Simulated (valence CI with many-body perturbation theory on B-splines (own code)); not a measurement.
# Which ion has this spectrum?

A relativistic CI+MBPT calculation for an atom or ion with 6 electrons gives these levels (eV):

| J | Parity | E | g |
| --- | --- | --- | --- |
| 0 | even | 0 |  |
| 1 | even | 5200 | 1.44 |
| 2 | even | 5215 | 1.10 |
| 2 | odd | 5685 | 1.44 |
| 1 | odd | 5815 | 1.10 |
| 2 | even | 10478 | 1.27 |
| 0 | even | 10573 |  |
| 2 | odd | 10852 | 1.52 |
| 3 | odd | 10897 | 1.26 |
| 0 | odd | 11008 |  |
| 1 | odd | 11040 | 1.28 |
| 2 | odd | 11043 | 1.01 |
| 1 | odd | 11051 | 1.24 |
| 2 | even | 11555 | 1.27 |

The energies are calculated, and their last digits are not significant.

(1) Which is it?
A. Bk91+
B. Am89+
C. Cf92+
D. Cm90+

Answers

(1) A. Bk91+, ground level (2s^2 2p1/2^2) J=0.

Cost: the calculation behind this took 3.6 min (wall time) on one thread of Arm Neoverse V1. The host was shared with other jobs.
